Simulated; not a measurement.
Reaction (formal exchange of groups at the Sb–N bond): `[NH2][SbH][CH2]O` + CH₄ → `[CH3][SbH][CH2]O` + NH₃

Gas-phase electronic energies from the program, PBE0-D4/def2-TZVP geometries. CCSD(T)/CBS is the MP2 limit (def2-TZVPP, def2-QZVPP) plus CCSD(T) − MP2 in def2-TZVPP, frozen cores. This one scheme is used for every species. def2 core potentials past Kr. For Sb outer-core shells are correlated without core-valence functions, which leaves a few kJ/mol of doubt a bond. One conformer a species, not always the lowest.

```
           species  MP2/CBS(def2) energy (Eh)
`[NH2][SbH][CH2]O`                 -411.47709
               CH₄                  -40.43551
`[CH3][SbH][CH2]O`                 -395.42077
               NH₃                  -56.48866
```

Question: Work out ΔE.

Answer: ΔE = (-395.42077) + (-56.48866) − (-411.47709) − (-40.43551) = 0.00317 Eh = +8.3 kJ/mol. CCSD(T)/CBS gives +8.7 kJ/mol.

Largest T1 diagnostic among the species: 0.013.

In def2-TZVPP, CCSD(T) changes the Hartree–Fock value by −11.7 kJ/mol (the triples alone add −1.3 kJ/mol) and MP2 changes it by −12.1 kJ/mol.

Wall times of runs on species here (4 to 11 atoms): PBE0-D4/def2-TZVPP single point (4 runs), 0.25 to 2.7 s each; CCSD(T)/def2-TZVPP single point (4 runs), 0.55 s to 3.4 min each. They ran on 2 to 4 threads of AMD EPYC 7R13 or Arm Neoverse V1 (where recorded). Some hosts were shared, so the times are rough. The program was a development build.
